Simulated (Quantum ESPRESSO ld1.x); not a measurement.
Cf II, configuration [Rn] 5f10 7s1 (the NIST ground configuration). All-electron calculation, scalar-relativistic Kohn-Sham, revPBE, spin-unpolarised, spherical densities, point nucleus. Program: ld1.x of Quantum ESPRESSO 7.5.

Radial electron density D(r) = 4 pi r^2 rho(r):

| r (bohr) | D(r) (e/bohr) |
|---|---|
| 0.002516 | 84.17 |
| 0.002953 | 96.34 |
| 0.003465 | 108.6 |
| 0.004067 | 120.3 |
| 0.004734 | 130.2 |
| 0.005555 | 138.4 |
| 0.006519 | 143.5 |
| 0.007651 | 144.8 |
| 0.008978 | 142.4 |
| 0.01054 | 137.1 |
| 0.01236 | 130.8 |
| 0.01451 | 126.3 |
| 0.01703 | 126.8 |
| 0.01982 | 134.1 |
| 0.02326 | 149.4 |
| 0.0273 | 169.4 |
| 0.03203 | 187.5 |
| 0.03759 | 196.4 |
| 0.04411 | 191.5 |
| 0.05177 | 175.7 |
| 0.06075 | 159.8 |
| 0.07129 | 156.2 |
| 0.083 | 168.1 |
| 0.0974 | 186.1 |
| 0.1143 | 190.2 |
| 0.1341 | 170.4 |
| 0.1574 | 139.1 |
| 0.1847 | 121.7 |
| 0.2168 | 128.5 |
| 0.2544 | 141.2 |
| 0.2985 | 133.6 |
| 0.3475 | 104.3 |
| 0.4078 | 70.44 |
| 0.4786 | 52.28 |
| 0.5616 | 48.68 |
| 0.659 | 46.67 |
| 0.7734 | 39.44 |
| 0.9076 | 29.83 |
| 1.065 | 22.03 |
| 1.25 | 16.63 |
| 1.455 | 12.48 |
| 1.708 | 8.465 |
| 2.004 | 5.080 |
| 2.351 | 2.730 |
| 2.759 | 1.398 |
| 3.238 | 0.7456 |
| 3.8 | 0.4234 |
| 4.459 | 0.2340 |
| 5.233 | 0.1130 |
| 6.092 | 0.04681 |
| 7.149 | 0.01420 |
| 8.39 | 0.003061 |
| 9.846 | 0.0004426 |

D(r) has 4 maxima, at r = 0.00747, 0.0385, 0.109, 0.265 bohr, and minima at 0.0156, 0.0680, 0.189 bohr, inside which lie 1.82, 10.73, 30.15 electrons.

Cost: the run behind this needed 0.9 s (wall time) on one thread of Intel Xeon at 2.6 GHz. The host was shared with other jobs.
